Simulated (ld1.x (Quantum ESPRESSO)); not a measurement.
**PBE PAW dataset for manganese (Mn), fully relativistic all-electron reference.**

The input file (ld1.x (Quantum ESPRESSO) 7.5):

```
&input
   title='Mn', zed=25., rel=2, dft='PBE', iswitch=3,
   config='[Ar] 3d5 4s1.75 4p0.25', rel_dist='average',
   nld=5, rlderiv=3.35, eminld=-3.0, emaxld=5.0, deld=0.02
 /
 &inputp
   pseudotype=3, lpaw=.true., tm=.true., lloc=-1, rcloc=2.40,
   nlcc=.true., new_core_ps=.true.,
   which_augfun='PSQ', rmatch_augfun=0.70,
   file_pseudopw='Mn.UPF', file_wfcaegen='ae.wfc', file_wfcncgen='nc.wfc', file_beta='beta', file_chi='chi', file_wfcusgen='us.wfc'
 /
6
4S  1  0   1.75   0.00  2.00  2.70  0.0
4S  1  0   0.00   0.05  2.00  2.70  0.0
4P  2  1   0.25   0.00  2.95  3.10  0.0
4P  2  1   0.00   1.45  2.95  3.10  0.0
3D  3  2   5.00   0.00  0.90  1.05  0.0
3D  3  2   0.00   2.80  0.90  1.05  0.0
 &test
   configts(1)='3d5 4s1.75 4p0.25'
 /
```

Command:

```bash
ld1.x < Mn.in > Mn.out
```

Output (shortened: banner, matrices, multipoles, cross overlaps and the repeated all-electron block are left out):

```
Program LD1 v.7.5
     --------------------------- All-electron run ----------------------------

     Mn
     dirac relativistic calculation

     atomic number is 25.00
     dft =PBE   lsd =0 sic =0 latt =0  beta=0.20 tr2=1.0E-14
     Exchange-correlation= PBE
                           (   1   4   3   4   0   0   0)
     mesh =1187 r(mesh) = 100.09544 a.u. xmin = -7.00 dx = 0.01250
     1 Ry =  13.60569312 eV, c = 137.03599908

     n l j   nl                  e(Ry)          e(Ha)          e(eV)
     Spin orbit split results
     1 0 0.5 1S 1( 2.00)      -472.4989      -236.2495     -6428.6757
     2 0 0.5 2S 1( 2.00)       -54.6947       -27.3474      -744.1599
     2 1 0.5 2P 1( 2.00)       -46.8470       -23.4235      -637.3859
     2 1 1.5 2P 1( 4.00)       -46.0804       -23.0402      -626.9558
     3 0 0.5 3S 1( 2.00)        -6.3425        -3.1712       -86.2938
     3 1 0.5 3P 1( 2.00)        -4.1061        -2.0530       -55.8657
     3 1 1.5 3P 1( 4.00)        -4.0127        -2.0064       -54.5956
     3 2 1.5 3D 1( 2.00)        -0.5336        -0.2668        -7.2604
     3 2 2.5 3D 1( 3.00)        -0.5249        -0.2625        -7.1422
     4 0 0.5 4S 1( 1.75)        -0.3952        -0.1976        -5.3776
     4 1 0.5 4P 1( 0.08)        -0.1183        -0.0592        -1.6096
     4 1 1.5 4P 1( 0.17)        -0.1153        -0.0577        -1.5688
     Averaged results
     1 0     1S 1( 2.00)      -472.4989      -236.2495     -6428.6757
     2 0     2S 1( 2.00)       -54.6947       -27.3474      -744.1599
     2 1     2P 1( 6.00)       -46.3359       -23.1680      -630.4325
     3 0     3S 1( 2.00)        -6.3425        -3.1712       -86.2938
     3 1     3P 1( 6.00)        -4.0438        -2.0219       -55.0190
     3 2     3D 1( 5.00)        -0.5284        -0.2642        -7.1895
     4 0     4S 1( 1.75)        -0.3952        -0.1976        -5.3776
     4 1     4P 1( 0.25)        -0.1163        -0.0582        -1.5824

     final scf error:  8.7E-15 reached in  27 iterations

     Etot =   -2316.565181 Ry,   -1158.282590 Ha,  -31518.474951 eV

     Ekin =    2346.250113 Ry,    1173.125056 Ha,   31922.359025 eV
     Encl =   -5533.626179 Ry,   -2766.813090 Ha,  -75288.819652 eV
     Eh   =     974.694406 Ry,     487.347203 Ha,   13261.392980 eV
     Exc  =    -103.883521 Ry,     -51.941760 Ha,   -1413.407304 eV

     normalization and overlap integrals

     s(1S/1S) =  1.000000  <r> =   0.0609  <r2> =    0.0050  r(max) =   0.0400
     s(2S/2S) =  1.000000  <r> =   0.2792  <r2> =    0.0922  r(max) =   0.2331
     s(2P/2P) =  1.000000  <r> =   0.2451  <r2> =    0.0740  r(max) =   0.1861
     s(2P/2P) =  1.000000  <r> =   0.2480  <r2> =    0.0756  r(max) =   0.1885
     s(3S/3S) =  1.000000  <r> =   0.8514  <r2> =    0.8371  r(max) =   0.7361
     s(3P/3P) =  1.000000  <r> =   0.8981  <r2> =    0.9519  r(max) =   0.7454
     s(3P/3P) =  1.000000  <r> =   0.9072  <r2> =    0.9713  r(max) =   0.7547
     s(3D/3D) =  1.000000  <r> =   1.2145  <r2> =    1.9926  r(max) =   0.7642
     s(3D/3D) =  1.000000  <r> =   1.2211  <r2> =    2.0161  r(max) =   0.7642
     s(4S/4S) =  1.000000  <r> =   3.0720  <r2> =   10.9712  r(max) =   2.5058
     s(4P/4P) =  1.000000  <r> =   4.4548  <r2> =   23.8663  r(max) =   3.3405
     s(4P/4P) =  1.000000  <r> =   4.5067  <r2> =   24.4253  r(max) =   3.3825

     ------------------------ End of All-electron run ------------------------

     --------------------- Generating PAW atomic setup --------------------

      Generating local potential from pseudized AE potential:
      Matching radius rcloc =   2.4000

      Local pseudo, rcloc= 2.414 Estimated cut-off energy=     4.14 Ry

      Computing core charge for nlcc:

       r > 1.07 : true rho core
      Core charge pseudized with two Bessel functions
      Integrated core pseudo-charge :  10.45

     Fully relativistic calculation: |psi|^2

     Wfc 4S LC norm =  0.99997109 SC norm =  0.00002759 missing  0.00000132
     Speed at rcutus      0.407 a.u.,  v/c =  0.002972,  (v/c)^2 =  0.00000883

     Wfc 4P LC norm =  0.99998626 SC norm =  0.00001365 missing  0.00000008
     Speed at rcutus      0.346 a.u.,  v/c =  0.002523,  (v/c)^2 =  0.00000637

     Wfc 4P LC norm =  0.99998657 SC norm =  0.00001098 missing  0.00000246
     Speed at rcutus      0.344 a.u.,  v/c =  0.002510,  (v/c)^2 =  0.00000630

     Wfc 3D LC norm =  0.99983473 SC norm =  0.00016526 missing  0.00000001
     Speed at rcutus      2.005 a.u.,  v/c =  0.014631,  (v/c)^2 =  0.00021406

     Wfc 3D LC norm =  0.99983595 SC norm =  0.00016384 missing  0.00000021
     Speed at rcutus      2.005 a.u.,  v/c =  0.014631,  (v/c)^2 =  0.00021407
      Wfc-us  4S rcutus= 2.667  Estimated cut-off energy=     6.36 Ry
      Wfc-us  4S rcutus= 2.667  Estimated cut-off energy=     7.20 Ry
      Wfc-us  4P rcutus= 3.099  Estimated cut-off energy=     7.70 Ry
      Wfc-us  4P rcutus= 3.099  Estimated cut-off energy=     7.69 Ry
      Wfc-us  4P rcutus= 3.099  Estimated cut-off energy=    12.96 Ry
      Wfc-us  4P rcutus= 3.099  Estimated cut-off energy=    25.54 Ry
      Wfc-us  3D rcutus= 1.058  Estimated cut-off energy=   101.15 Ry
      Wfc-us  3D rcutus= 1.058  Estimated cut-off energy=   101.12 Ry
      Wfc-us  3D rcutus= 1.058  Estimated cut-off energy=   121.17 Ry
      Wfc-us  3D rcutus= 1.058  Estimated cut-off energy=   120.87 Ry

     Required augmentation: PSQ   radius:    0.700000

     Q pseudized with Bessel functions
     Expected ecutrho=     921.6870 due to l1=  1   l2=  2

     Estimated PAW energy = -123.690620 Ryd

     ------------------- End of pseudopotential generation -------------------

     Computing logarithmic derivative in   3.36152
     Computing logarithmic derivative in   3.36152
     Computing the partial wave expansion
     R is outside the sphere for l=    0 j= 0.50
     R is outside the sphere for l=    0 j= 0.50
     R is outside the sphere for l=    1 j= 0.50
     R is outside the sphere for l=    1 j= 0.50
     R is outside the sphere for l=    1 j= 1.50
     R is outside the sphere for l=    1 j= 1.50
     R is outside the sphere for l=    2 j= 1.50
     R is outside the sphere for l=    2 j= 1.50
     R is outside the sphere for l=    2 j= 2.50
     R is outside the sphere for l=    2 j= 2.50

     ---------------------- Testing the pseudopotential ----------------------

     Mn
     dirac relativistic calculation

     atomic number is 25.00   valence charge is  7.00
     dft = SLA  PW   PBX  PBC   lsd =0 sic =0 latt =0  beta=0.20 tr2=1.0E-14
     mesh =1187 r(mesh) = 100.09544 xmin = -7.00 dx = 0.01250

     n l  j  nl             e AE (Ry)       e PS (Ry)    De AE-PS (Ry)
     3 2 1.5 3D   1( 2.00)       -0.53363       -0.53363        0.00000
     3 2 2.5 3D   1( 3.00)       -0.52494       -0.52494        0.00000
     1 0 0.5 4S   1( 1.75)       -0.39524       -0.39524        0.00000
     2 1 0.5 4P   1( 0.08)       -0.11830       -0.11830       -0.00000
     2 1 1.5 4P   1( 0.17)       -0.11531       -0.11531        0.00000

     eps = 3.7E-16  iter =  4

     Etot =   -2316.565181 Ry,   -1158.282590 Ha,  -31518.474951 eV
     Etotps =  -123.690623 Ry,     -61.845311 Ha,   -1682.896655 eV

     Ekin =      65.963501 Ry,      32.981750 Ha,     897.479146 eV
     Encl =    -113.479210 Ry,     -56.739605 Ha,   -1543.963303 eV
     Ehrt =      27.708607 Ry,      13.854304 Ha,     376.994805 eV
     Ecxc =    -103.883521 Ry,     -51.941760 Ha,   -1413.407303 eV
     (Ecc =     -19.759515 Ry,      -9.879758 Ha,    -268.841903 eV)

     ---------------------- End of pseudopotential test ----------------------
```

Generation and configuration tests took about 4.3 s on one core of a shared server CPU.

Transferability test of the new file with ld1.x, input:

```
&input
   title='Mn', zed=25., rel=2, dft='PBE', iswitch=2,
   config='[Ar] 3d5 4s1.75 4p0.25', rel_dist='average'
 /
 &test
   file_pseudo='Mn.UPF', nconf=8,
   configts(1)='3d5 4s1.75 4p0.25',
   configts(2)='3d5 4s2 4p0',
   configts(3)='3d5 4s1 4p0',
   configts(4)='3d5 4s0 4p0',
   configts(5)='3d4 4s2 4p0',
   configts(6)='3d5.5 4s1.5 4p0',
   configts(7)='3d6 4s1 4p0',
   configts(8)='3d4 4s2 4p1'
 /
```

```bash
ld1.x < Mn.test.in > Mn.test.out
```

Pseudopotential blocks of its output, shortened (energy terms left out):

```
     ---------------------- Testing the pseudopotential ----------------------

     n l  j  nl             e AE (Ry)       e PS (Ry)    De AE-PS (Ry)
     3 2 1.5 3D   1( 2.00)       -0.53363       -0.53363        0.00000
     3 2 2.5 3D   1( 3.00)       -0.52494       -0.52494        0.00000
     1 0 0.5 4S   1( 1.75)       -0.39524       -0.39524        0.00000
     2 1 0.5 4P   1( 0.08)       -0.11830       -0.11830       -0.00000
     2 1 1.5 4P   1( 0.17)       -0.11531       -0.11531        0.00000

     eps = 4.0E-16  iter =  4

     Etot =   -2316.565181 Ry,   -1158.282590 Ha,  -31518.474951 eV
     Etotps =  -123.690623 Ry,     -61.845311 Ha,   -1682.896655 eV

     ---------------------- End of pseudopotential test ----------------------

          ---------------------- Testing the pseudopotential ----------------------

     n l  j  nl             e AE (Ry)       e PS (Ry)    De AE-PS (Ry)
     3 2 1.5 3D   1( 2.00)       -0.50290       -0.50300        0.00010
     3 2 2.5 3D   1( 3.00)       -0.49423       -0.49433        0.00010
     1 0 0.5 4S   1( 2.00)       -0.37531       -0.37529       -0.00002
     2 1 0.5 4P   1( 0.00)       -0.10266       -0.10266       -0.00001
     2 1 1.5 4P   1( 0.00)       -0.09977       -0.09977       -0.00000

     eps = 2.6E-15  iter = 10

     Etot =   -2316.634342 Ry,   -1158.317171 Ha,  -31519.415932 eV
     Etotps =  -123.759782 Ry,     -61.879891 Ha,   -1683.837618 eV
     dEtot_ae =      -0.069161 Ry
     dEtot_ps =      -0.069159 Ry,   Delta E=      -0.000001 Ry

     ---------------------- End of pseudopotential test ----------------------
```

The test run then stopped with an error in new_paw_hamiltonian: “negative rho”.
